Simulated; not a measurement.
Consider the ligand exchange at the Si–N bond: `C=N[SiH](N)[SiH3]` + CH₃OH → `CO[SiH](N)[SiH3]` + `C=N`.

Isolated molecules relaxed with PBE0-D4/def2-TZVP; ΔE leaves out vibrations. CCSD(T)/CBS adds triple-zeta CCSD(T) − MP2 to the extrapolated MP2 energy (def2 sets, frozen cores). This one scheme is used for every species. Functionals use def2-TZVPP. B3LYP here is the variant with VWN-RPA as its local correlation; programs differ in this. One conformer a species, not always the lowest.

`C=N[SiH](N)[SiH3]`:

Z-matrix (Å, degrees):
```
Si
N 1 1.752
Si 1 2.341 2 105.7
N 1 1.712 2 113.7 3 119.5
H 1 1.496 2 109.4 3 -121.4
C 2 1.258 1 123.7 3 113.0
H 3 1.488 1 110.7 2 -47.7
H 3 1.490 1 110.2 2 72.3
H 3 1.488 1 110.6 2 -168.0
H 4 1.008 1 120.0 2 77.5
H 4 1.007 1 120.3 2 -67.3
H 6 1.097 2 120.6 1 -178.5
H 6 1.103 2 124.1 1 1.6
```

CH₃OH:

```xyz
6

C     0.311   -0.160   -0.068
O    -0.554    0.878    0.334
H     1.330    0.217    0.031
H     0.156   -0.452   -1.114
H     0.215   -1.052    0.563
H    -1.458    0.569    0.253
```

`CO[SiH](N)[SiH3]`:

```xyz
14

C     0.900   -1.298   -1.344
O    -0.286   -1.429   -0.602
Si   -0.949   -0.189    0.261
N    -1.498    1.157   -0.640
Si    0.612    0.682    1.788
H     1.159   -2.275   -1.757
H     0.780   -0.592   -2.174
H     1.736   -0.959   -0.719
H    -2.123   -0.826    0.901
H    -0.897    1.926   -0.884
H    -2.322    1.124   -1.216
H    -0.087    1.325    2.934
H     1.520   -0.370    2.321
H     1.456    1.724    1.132
```

`C=N`:

```xyz
5

C    -0.294   -0.224    0.126
N     0.930    0.054    0.003
H    -1.117    0.378   -0.275
H    -0.576   -1.129    0.668
H     1.057    0.920   -0.522
```

```tsv
level	ΔE (kJ/mol)	difference from CCSD(T)/CBS
PBE-D4	-54.8	5.5
PBE0-D4	-55.7	4.6
B3LYP-D4	-59.5	0.8
ωB97X-V	-61.0	-0.7
ωB97M-V	-61.0	-0.7
B2PLYP	-59.3	1.0
PBE0	-54.8	5.5
B3LYP	-58.1	2.2
HF/def2-TZVPP	-61.0	-0.7
MP2/def2-TZVPP	-58.6	1.7
CCSD/def2-TZVPP	-62.0	-1.7
CCSD(T)/def2-TZVPP	-61.6	-1.3
MP2/def2-QZVPP	-57.9	2.4
SCS-MP2/def2-QZVPP	-59.5	0.8
HF/CBS(def2)	-61.2	-0.9
CCSD/CBS(def2)	-60.7	-0.4
CCSD(T)/CBS	-60.3	0
```

Largest T1 diagnostic among the species: 0.013.

CCSD(T)/CBS has its own doubt, a few kJ/mol and more with outer-core shells, so smaller differences from it don't rank the levels.

Wall-clock times of runs on species here (5 to 14 atoms): PBE0-D4/def2-TZVPP single point (4 runs), 0.8 to 4.2 s each on 2 to 4 threads, plus one NVIDIA H100 GPU for one of the runs; B97M-V/def2-TZVPP single point (2 runs), 3.2 to 4.3 s each on 2 threads; PBE0-D4/def2-TZVP vibrational analysis (2 runs), 11 to 29 s each on 2 threads; CCSD(T)/def2-QZVPP single point (2 runs), 21 to 87 s each on 2 threads. They ran on AMD EPYC 7R13 or Arm Neoverse V1 (where recorded). Some hosts and some GPUs were shared, so the times are rough. The program was a development build.
